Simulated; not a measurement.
Values are calculated unless marked as measured or tabulated.
Lr I, 103 electrons, occupied as [Rn] 5f14 6d0.5 7s1.5 7p1 (fractional occupations, a model configuration).

Level of theory: Dirac Kohn-Sham, LDA (Slater exchange, Perdew-Wang correlation), spin-unpolarised, spherical densities, finite nucleus; open shells fill j = l - 1/2 first; Fermi nuclear charge, rms radius 5.95 fm (estimated from 0.836 A^(1/3) + 0.57 fm) (a radial shooting solver on a logarithmic mesh with Libxc functionals).

Energy parts (eV):
part                       energy
total                 -1026095.15
kinetic                1349828.60
electron-nucleus      -2736444.70
Hartree                 376196.75
exchange-correlation    -15675.81

Orbitals (lengths in bohr, moments of r in powers of bohr; r(max) is where P^2 peaks):
orbital,occ.,eigenvalue (eV),r(max),<r>,small-component weight
1s1/2,2,-153143.8,0.006502,0.01144,1.66e-01
2s1/2,2,-29920.10,0.04048,0.04707,4.02e-02
2p1/2,2,-29031.44,0.02772,0.03734,4.06e-02
2p3/2,4,-22208.58,0.03821,0.04919,3.25e-02
3s1/2,2,-7813.673,0.1152,0.1234,1.40e-02
3p1/2,2,-7391.939,0.1056,0.1150,1.40e-02
3p3/2,4,-5774.391,0.1262,0.1361,1.16e-02
3d3/2,4,-5108.730,0.09606,0.1165,1.15e-02
3d5/2,6,-4805.292,0.1013,0.1225,1.10e-02
4s1/2,2,-2115.113,0.2552,0.2658,5.32e-03
4p1/2,2,-1915.645,0.2498,0.2621,5.23e-03
4p3/2,4,-1470.508,0.2884,0.3020,4.29e-03
4d3/2,4,-1155.694,0.2747,0.2948,4.08e-03
4d5/2,6,-1078.114,0.2851,0.3061,3.87e-03
4f5/2,6,-662.8766,0.2362,0.2873,3.52e-03
4f7/2,8,-640.9422,0.2407,0.2926,3.44e-03
5s1/2,2,-495.9599,0.5154,0.5357,1.90e-03
5p1/2,2,-411.4825,0.5238,0.5494,1.80e-03
5p3/2,4,-292.4670,0.5998,0.6329,1.43e-03
5d3/2,4,-168.8909,0.6306,0.6866,1.20e-03
5d5/2,6,-151.4808,0.6540,0.7147,1.12e-03
5f5/2,6,-14.4105,0.7563,0.9778,6.38e-04
5f7/2,8,-11.7516,0.7730,1.014,6.02e-04
6s1/2,2,-71.6837,1.074,1.176,4.63e-04
6p1/2,2,-45.8745,1.156,1.302,3.74e-04
6p3/2,4,-27.3994,1.381,1.591,2.47e-04
6d3/2,0.5,-2.8770,1.974,2.811,7.82e-05
6d5/2,0,-2.1384,2.147,3.135,6.24e-05
7s1/2,1.5,-6.0989,2.848,3.375,5.07e-05
7p1/2,1,-2.4213,3.665,4.513,2.63e-05
7p3/2,0,-1.4087,4.640,5.673,1.65e-05

The highest occupied level is 7p1/2 at -2.421 eV. Summed over all electrons, <r^2> = 95.46 bohr^2, which gives a Langevin (diamagnetic) susceptibility term of -75.6 x 10^-6 cm^3/mol. The density falls to 0.001 e/bohr^3 at r = 5.18 bohr. The electron density at the nucleus is 1.567e+07 e/bohr^3.

Time and hardware: the run behind this took 0.25 s of wall time on one thread (processor not recorded).
